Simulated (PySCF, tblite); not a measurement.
Isomers of C3H5F2O2Si (doublet state), one GFN2-xTB conformer each. Single-point energies are computed at B3LYP/pcH-1 (PySCF, gas phase, no added dispersion term), electronic only. GFN2-xTB treats the open shell by occupation alone, and not every SCF solution was tested for stability.

Question: Rank them by B3LYP/pcH-1 energy, lowest first (kJ/mol).
A. `[F:1][CH:2]([F:3])[O:4]/[CH:5]=[CH:6]\[O:7][SiH2:8]` (doublet state) with F1–C2–O4–C5 162°, C2–O4–C5–C6 142°, C5–C6–O7–Si8 -8°, C6–O7–Si8–H 74° and -60°
B. `[F:1][C:2]([F:3])[O:4]/[CH:5]=[CH:6]\[O:7][SiH3:8]` (doublet state) with F1–C2–O4–C5 -29°, C2–O4–C5–C6 -165°, C5–C6–O7–Si8 0°
C. `[F:1][CH:2]([F:3])[O:4]/[C:5]=[CH:6]\[O:7][SiH3:8]` (doublet state) with F1–C2–O4–C5 173°, C2–O4–C5–C6 30°, C5–C6–O7–Si8 165°

Answer: A (0.0), B (40.1), C (94.4).

GFN2-xTB itself gives, in the same order: 0.0, 11.9, 79.1. Both levels put the same isomer lowest; measured from each level's own lowest isomer, the values differ by up to 28.2 kJ/mol (F[C](F)O/C=C\O[SiH3]: 11.9 against 40.1).

Q: What happens when harmonic zero-point energies from GFN2-xTB frequencies are added?

A: 
```csv
SMILES,ZPE (kJ/mol),electronic (kJ/mol),with ZPE (kJ/mol)
FC(F)O/C=C\O[SiH2],202.3,0.0,0.0
F[C](F)O/C=C\O[SiH3],193.1,40.1,30.8
FC(F)O/[C]=C\O[SiH3],191.8,94.4,83.9
```

The zero-point energies span 10.5 kJ/mol. The order is unchanged.

Wall times with 13 atoms in the input: PySCF (3 runs), 67 s to 2 min each. They ran on one thread of various Arm Neoverse processors. The times give a sense of scale. The hosts were shared with other jobs.
